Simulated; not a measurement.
Reactions of `O[SiH]([SiH3])S`.

Program: an electronic-structure code. Geometries: PBE0-D4/def2-TZVP. ΔE: electronic, gas phase. CCSD(T)/CBS adds triple-zeta CCSD(T) − MP2 to the extrapolated MP2 energy (def2 sets, frozen cores). This one scheme is used for every species. DFT in def2-TZVPP. For Ge, Se outer-core shells are correlated without core-valence functions, which leaves a few kJ/mol of doubt a bond. Scalar relativity is left out up to krypton. One conformer a species, not always the lowest.

```json
{"reaction": "`O[SiH]([SiH3])S` + `[SiH3]O[SiH2][SiH3]` → `O[Si]([SiH3])([SiH3])S` + `O[SiH2][SiH3]`", "B2PLYP (kcal/mol)": "25.2", "HF/CBS(def2) (kcal/mol)": "32.6", "ωB97M-V (kcal/mol)": "24.4"}
{"reaction": "`O[SiH]([SiH3])S` + `[GeH3][SeH]` → `[SiH3][Se][GeH3]` + `O[SiH2]S`", "B2PLYP (kcal/mol)": "-17.3", "HF/CBS(def2) (kcal/mol)": "-19.1", "ωB97M-V (kcal/mol)": "-17.7"}
{"reaction": "`O[SiH]([SiH3])S` + `O[SiH](Cl)Cl` → `[SiH3]O[SiH](Cl)Cl` + `O[SiH2]S`", "B2PLYP (kcal/mol)": "-27.4", "HF/CBS(def2) (kcal/mol)": "-33.9", "ωB97M-V (kcal/mol)": "-26.7"}
{"reaction": "`O[SiH]([SiH3])S` + `CC1(F)C=C1` → `F[SiH]([SiH3])S` + `CC1(O)C=C1`", "B2PLYP (kcal/mol)": "-7.0", "HF/CBS(def2) (kcal/mol)": "-6.4", "ωB97M-V (kcal/mol)": "-6.5"}
{"reaction": "`O[SiH]([SiH3])S` + `O[SiH2]O` → `O[SiH2][SiH](O)S` + `O[SiH3]`", "B2PLYP (kcal/mol)": "7.5", "HF/CBS(def2) (kcal/mol)": "7.3", "ωB97M-V (kcal/mol)": "7.5"}
{"reaction": "`O[SiH]([SiH3])S` + `NN[SiH3]` → `NN([SiH3])[SiH3]` + `O[SiH2]S`", "B2PLYP (kcal/mol)": "-15.0", "HF/CBS(def2) (kcal/mol)": "-17.5", "ωB97M-V (kcal/mol)": "-15.1"}
{"reaction": "`O[SiH]([SiH3])S` + `Cl[B](Cl)[GeH3]` → `O[SiH]([SiH3])[GeH3]` + `SB(Cl)Cl`", "B2PLYP (kcal/mol)": "-5.7", "HF/CBS(def2) (kcal/mol)": "-4.0", "ωB97M-V (kcal/mol)": "-5.2"}
{"reaction": "`O[SiH]([SiH3])S` + `[CH2]1[S][GeH2]1` → `[SiH3][CH]1[S][GeH2]1` + `O[SiH2]S`", "B2PLYP (kcal/mol)": "-4.2", "HF/CBS(def2) (kcal/mol)": "-5.3", "ωB97M-V (kcal/mol)": "-4.8"}
{"reaction": "`O[SiH]([SiH3])S` + `CB(C)CO` → `OC[SiH](O)S` + `CB(C)[SiH3]`", "B2PLYP (kcal/mol)": "6.3", "HF/CBS(def2) (kcal/mol)": "7.0", "ωB97M-V (kcal/mol)": "5.7"}
{"reaction": "`O[SiH]([SiH3])S` + `[NH2][AlH][OH]` → `[OH][AlH][NH][SiH3]` + `O[SiH2]S`", "B2PLYP (kcal/mol)": "-15.0", "HF/CBS(def2) (kcal/mol)": "-18.8", "ωB97M-V (kcal/mol)": "-14.9"}
```

(1) Give the CCSD(T)/CBS values in the same order. (Best estimate.)

Largest T1 diagnostic: 0.013, for `O[Si]([SiH3])([SiH3])S`.

## Answers

(1) Computed: 24.1, -17.9, -26.4, -7.8, 7.7, -14.8, -4.8, -4.8, 6.1, -14.1 kcal/mol.

Wall-clock times of runs on species here (5 to 14 atoms): PBE0-D4/def2-TZVPP single point (27 runs), 0.9 to 8.5 s each on 2 to 4 threads; B97M-V/def2-TZVPP single point (21 runs), 3.2 to 14 s each on 2 to 4 threads; wB97M-V/def2-TZVPP single point (27 runs), 3.8 to 20 s each on 2 to 4 threads; PBE0-D4/def2-TZVP relaxation (27 runs), 6 s to 3.1 min each on 2 to 4 threads; CCSD(T)/def2-TZVPP single point (27 runs), 2.4 s to 6.5 min each on 2 to 4 threads, plus one NVIDIA H100 GPU for 2 of the runs; PBE0-D4/def2-TZVP vibrational analysis (20 runs), 22 s to 3.4 min each on 2 to 4 threads. They ran on various AMD EPYC, Arm Neoverse and Intel Xeon processors (where recorded). Some hosts and some GPUs were shared, and the program was a development build.
